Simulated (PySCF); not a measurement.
Computed magnetic data of one metal complex (SC-NEVPT2 in the d shell, PySCF, with spin-orbit coupling):

```csv
T / K,χT / cm³ K mol⁻¹,μeff / μB
2,0.364,1.71
5,0.364,1.71
10,0.364,1.71
20,0.365,1.71
30,0.365,1.71
50,0.366,1.71
75,0.367,1.71
100,0.368,1.72
150,0.369,1.72
200,0.371,1.72
250,0.373,1.73
300,0.375,1.73
```

Powder magnetisation at 2 K: 0.16 μB at 0.5 T, 0.32 μB at 1 T, 0.57 μB at 2 T, 0.75 μB at 3 T, 0.92 μB at 5 T, 0.97 μB at 7 T.

Which of these complexes, all computed at model or optimised geometries, gave the data?
A. CuI2 (d9, linear)
B. [CrO4]3- (d1, tetrahedral)
C. [VO(NCS)4]2- (d1, square pyramidal)
D. [Ti(NH3)5]3+ (d1, trigonal bipyramidal)

C. [VO(NCS)4]2- (d1, square pyramidal) has NEVPT2: 2S+1 = 2, 1.73 μB at 300 K, 1.71 μB at 10 K, 0.97 μB at 7 T. The others: [CrO4]3- (d1, tetrahedral) has NEVPT2: 2S+1 = 2, 1.72 μB at 300 K, 1.70 μB at 10 K, 0.96 μB at 7 T; [Ti(NH3)5]3+ (d1, trigonal bipyramidal) has NEVPT2: 2S+1 = 2, 1.78 μB at 300 K, 1.65 μB at 10 K, 0.93 μB at 7 T; CuI2 (d9, linear) has NEVPT2: 2S+1 = 2, 2.89 μB at 300 K, 2.57 μB at 10 K, 1.46 μB at 7 T.

The d shell alone is too small an active space for [VO(NCS)4]2- (an active orbital has only 0.59 squared overlap with the free ion's shell): its levels, fitted parameters, g values and moments show what this model gives and aren't sound predictions.

The d shell alone is too small an active space for [CrO4]3- (an active orbital has only 0.65 squared overlap with the free ion's shell): its levels, fitted parameters, g values and moments show what this model gives and aren't sound predictions.

The d shell alone is too small an active space for CuI2 (Cu(II) with such soft donors has much ligand-hole, Cu(I)-like character): its levels, fitted parameters, g values and moments show what this model gives and aren't sound predictions.

Time and hardware: 4 timed runs behind this (inputs of 3 to 21 atoms) took 4.2 s to 2.1 min of wall time each, on one thread of various Arm Neoverse and Intel Xeon processors. The hosts were shared, so the times are rough.
